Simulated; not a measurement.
Exchange energies: the exact (Fock) value of the Kohn-Sham orbitals and density-functional approximations, in hartree. Species: Mc [Rn] 5f14 6d10 7s2 7p3; Tl2+ [Xe] 4f14 5d10 6s1. Method: non-relativistic Kohn-Sham, PBE, spin-polarised, spherical densities, point nucleus; computed with a radial shooting solver on a logarithmic mesh with Libxc functionals. Every spin shell is full or empty, so the densities are truly spherical. Functionals are evaluated on that one density, not self-consistently.

functional        Mc      Tl2+
exact       -620.459  -351.707
LDA          -600.25   -338.40
PBE          -618.22   -350.50
PBEsol       -610.62   -345.42
RPBE         -618.75   -350.91
AM05         -601.10   -339.10
SOGGA        -610.59   -345.39
B86b         -620.04   -351.70
EV93         -616.55   -349.90
revTPSS      -614.86   -348.54
SCAN         -619.99   -351.89
r2SCAN       -618.66   -351.08
TASK         -610.47   -345.37

Cost: of two timed runs behind this, the shorter took 0.43 s of wall time and the longer 0.55 s, on one thread (processor not recorded).
